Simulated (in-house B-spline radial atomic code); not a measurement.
Ds⁴⁺. Computed with a B-spline radial atomic code. Model: all-electron spherical atom, spin shells full or empty, radial basis limit, no spin-orbit coupling, Breit or QED, empty-state partial waves extrapolated as (l+1/2)^-4, RPA, G0W0 and static COHSEX of the highest shell as one setting changes (uncorrelated shells keep exact exchange).

Configuration taken from the isoelectronic series.

In a row where one electron alone is correlated, RPA and GW hold only self-correlation.

Without the two-electron picture change, core correlation of heavy ions comes too large.

Given: element Ds; charge 4; filled core Rn; hamiltonian one-electron scalar X2C; mean-field start r2SCAN; highest l of empty states 9; nuclear rms radius 6.0522 fm; highest mean-field shell 7s up.

Shell: 5f 7 7, 6d 5 0, 7s 1 0 (electrons up and down).

```
lowest nl shells left uncorrelated  RPA correlation energy (hartree)  G0W0 level (eV)  G0W0 minus most complete (meV)  COHSEX level (eV)
                                 0                           -10.289          -53.668                               0            -55.416
                                 1                                 ?                ?                               ?                  ?
                                 2                           -9.6085          -53.668                            -0.5            -55.417
                                 3                                 ?                ?                               ?                  ?
                                 4                           -8.6933           -53.67                            -1.9            -55.421
                                 5                           -8.0283          -53.669                            -0.9            -55.421
                                 6                           -6.8961          -53.663                             5.2            -55.411
                                 7                           -6.7042          -53.671                            -3.4            -55.431
                                 8                           -6.1158           -53.67                            -2.4            -55.435
                                 9                           -5.0666          -53.655                            12.7            -55.412
                                10                           -3.5351          -53.603                            64.4            -55.339
                                11                           -3.3836          -53.621                            46.8            -55.379
                                12                           -2.8889          -53.626                            42.1            -55.403
                                13                           -1.9965          -53.594                            74.1             -55.33
                                14                           -1.8107          -53.659                               9            -55.438
                                15                          -0.48586          -53.296                           371.9            -54.832
                                16                           -0.1731          -53.116                             552            -54.544
                                17                         -0.010044           -52.49                          1177.6            -53.086
```

Question: What follows for lowest nl shells left uncorrelated = 1?

Answer: RPA correlation energy -9.8627 hartree; G0W0 level -53.668 eV; G0W0 minus most complete 0.2 meV; COHSEX level -55.416 eV.

Question: What follows for lowest nl shells left uncorrelated = 3?

Answer: RPA correlation energy -8.905 hartree; G0W0 level -53.667 eV; G0W0 minus most complete 0.6 meV; COHSEX level -55.415 eV.

Timing: 18 timed runs behind this took 1.8 to 23 s of wall time each (median 11 s), on one thread of Arm Neoverse V1. The hosts were shared, so the times are rough.
